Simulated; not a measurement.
Pu+, 93 electrons, occupied as [Rn] 5f6 7s1. Method: scalar-relativistic Kohn-Sham, LDA (Slater exchange, Perdew-Wang correlation), spin-unpolarised, spherical densities, finite nucleus; Fermi nuclear charge, rms radius 5.8948 fm; computed with a radial shooting solver on a logarithmic mesh with Libxc functionals.

Unscreened Slater integrals over Kohn-Sham orbitals (cm^-1).

\begin{tabular}{lr}
integral & value \\ \hline
F0(5f,5f) & 143810 \\
F2(5f,5f) & 69193 \\
F4(5f,5f) & 44454 \\
F6(5f,5f) & 32382 \\
F0(5f,7s) & 66239 \\
G3(5f,7s) & 5049.2 \\
F0(5f,6p) & 121870 \\
F2(5f,6p) & 55336 \\
G2(5f,6p) & 39865 \\
G4(5f,6p) & 28670 \\
F0(5f,6s) & 140160 \\
G3(5f,6s) & 45799 \\
F0(7s,7s) & 52998 \\
F0(7s,6p) & 64720 \\
G1(7s,6p) & 6751.1 \\
F0(7s,6s) & 66299 \\
G0(7s,6s) & 2643.8 \\
F0(6p,6p) & 111450 \\
F2(6p,6p) & 60673 \\
F0(6p,6s) & 122510 \\
G1(6p,6s) & 75434 \\
F0(6s,6s) & 139310 \\
\end{tabular}

Derived for the open shells (J is the average intra-shell exchange parameter used in DFT+U). 5f: F4/F2 = 0.642, F6/F2 = 0.468, J = (286 F2 + 195 F4 + 250 F6)/6435 = 5680 cm^-1.

Cost: the run behind this needed 0.17 s of wall time on one thread (processor not recorded).
